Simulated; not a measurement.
Computed with an electronic-structure code on PBE0-D4/def2-TZVP structures; ΔE is electronic, products minus reactants. CCSD(T)/CBS is the MP2 limit (def2-TZVPP, def2-QZVPP) plus CCSD(T) − MP2 in def2-TZVPP, frozen cores. This one scheme is used for every species. DFT in def2-TZVPP. Each species was taken in one conformer, which may not be the lowest.

Consider the redistribution: `CCB(N)S` + `C=CSBO` → `CCBS` + `C=C(N)SBO`.

`CCB(N)S`:

Z-matrix (Å, degrees):
```
C
C 1 1.524
H 1 1.094 2 111.5
H 1 1.092 2 111.8 3 119.8
H 1 1.094 2 111.5 3 -120.4
B 2 1.577 1 115.9 3 60.2
H 2 1.097 1 109.8 3 -62.6
H 2 1.097 1 109.8 3 -177.1
S 6 1.831 2 121.0 1 -179.8
N 6 1.396 2 121.8 1 0.2
H 9 1.341 6 96.5 2 0.0
H 10 1.005 6 124.2 2 180.0
H 10 1.005 6 121.9 2 -0.1
```

`C=CSBO`:

```xyz
10

C    -0.812    1.312    0.597
C    -0.939    0.936   -0.669
S    -0.200   -0.402   -1.537
B     0.879   -1.337   -0.447
O     1.090   -1.048    0.859
H    -1.362    2.179    0.944
H    -0.181    0.793    1.303
H    -1.587    1.493   -1.339
H     1.413   -2.264   -0.987
H     1.699   -1.662    1.276
```

`CCBS`:

Z-matrix (Å, degrees):
```
C
C 1 1.529
H 1 1.093 2 111.3
H 1 1.092 2 111.1 3 -119.5
H 1 1.093 2 111.6 3 120.0
B 2 1.561 1 114.1 3 64.6
H 2 1.101 1 108.7 3 -178.5
H 2 1.095 1 110.6 3 -63.1
S 6 1.778 2 125.5 1 -139.5
H 6 1.198 2 121.2 1 42.0
H 9 1.346 6 98.9 2 1.8
```

`C=C(N)SBO`:

```xyz
12

C     1.888    0.708   -0.009
C     0.701    0.194   -0.320
N    -0.406    0.953   -0.734
S     0.395   -1.544   -0.172
B    -1.197   -1.620    0.721
O    -1.956   -0.559    1.028
H     2.098    1.760   -0.164
H     2.666    0.089    0.414
H    -0.176    1.925   -0.894
H    -0.877    0.556   -1.537
H    -1.542   -2.722    1.027
H    -1.595    0.261    0.640
```

| level | ΔE (kJ/mol) |
| --- | --- |
| B2PLYP | 127.7 |
| CCSD/def2-TZVPP | 130.8 |
| CCSD(T)/def2-TZVPP | 127.5 |
| CCSD/CBS(def2) | 133.2 |

Question: What does CCSD(T)/CBS give? (An estimate is asked.)

Answer: The calculation gave: +129.9 kJ/mol. The listed levels differ from it by -2.2, 0.9, -2.4, 3.3 kJ/mol.

Largest T1 diagnostic among the species: 0.014.

In def2-TZVPP, CCSD(T) changes the Hartree–Fock value by −10.5 kJ/mol (the triples alone add −3.3 kJ/mol) and MP2 changes it by −10.3 kJ/mol. From PBE to PBE0 (25 % exact exchange), in def2-TZVPP and without D4, ΔE moves by +5.3 kJ/mol.

CCSD(T)/CBS has its own doubt, a few kJ/mol and more with outer-core shells, so smaller differences from it don't rank the levels.

Wall-clock times of runs on species here (10 to 13 atoms): PBE0-D4/def2-TZVPP single point (4 runs), 2.6 to 4.3 s each on 2 to 4 threads; CCSD(T)/def2-QZVPP single point, 19 s on one NVIDIA H100 GPU, with 2 threads; PBE0-D4/def2-TZVP relaxation (4 runs), 22 to 43 s each on 2 to 4 threads; MP2/def2-QZVPP single point (3 runs), 20 to 33 s each on 4 threads; CCSD(T)/def2-TZVPP single point (4 runs), 2.9 s to 5.2 min each on 2 to 4 threads, plus one NVIDIA H100 GPU for one of the runs; PBE0-D4/def2-TZVP vibrational analysis (2 runs), 3.4 to 4.3 min each on 2 to 4 threads. The processor was Arm Neoverse V1 (where recorded). Some hosts and some GPUs were shared, so the times are rough. The program was a development build.
